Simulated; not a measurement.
`CC(C)[S][Al]([CH3])[CH3]` + `BN` → `B[NH][Al]([CH3])[CH3]` + `CC(C)S`  (ligand exchange at the Al–S bond)

Gas-phase electronic energies from the program, PBE0-D4/def2-TZVP geometries. CBS: MP2 limit from def2 TZ/QZ plus the TZ coupled-cluster correction, frozen cores. This one scheme is used for every species. DFT in def2-TZVPP. One conformer a species, not always the lowest.

```csv
level,ΔE (kcal/mol)
PBE0-D4,9.6
ωB97X-V,7.7
PBE0,8.7
CCSD/def2-TZVPP,6.8
```

Problem. What does CCSD(T)/CBS give? (An estimate is asked.)

Solution. The calculation gave: +8.1 kcal/mol. The listed levels differ from it by 1.5, -0.4, 0.6, -1.3 kcal/mol.

Largest T1 diagnostic among the species: 0.012.

The D4 term adds +1.4 kcal/mol with B3LYP and +0.9 kcal/mol with PBE0; it sums over pairs of atoms, weighted by their polarisabilities, and B3LYP, whose exchange is more repulsive, gets the larger term. In def2-TZVPP, CCSD(T) changes the Hartree–Fock value by +2.0 kcal/mol (the triples alone add +0.7 kcal/mol) and MP2 changes it by +2.8 kcal/mol.

B3LYP here is the variant with VWN-RPA as its local correlation; programs differ in this.

CCSD(T)/CBS has its own doubt, a few kJ/mol and more with outer-core shells, so smaller differences from it don't rank the levels.

Wall times of runs on species here (6 to 20 atoms): PBE0-D4/def2-TZVPP single point (4 runs), 0.65 to 3.6 s each on 2 to 4 threads, plus one NVIDIA H100 GPU for one of the runs; PBE0-D4/def2-TZVP vibrational analysis (2 runs), 9 to 93 s each on 2 to 4 threads. The processor was Arm Neoverse V2 (where recorded). Some hosts and some GPUs were shared with other jobs. The program was a development build.
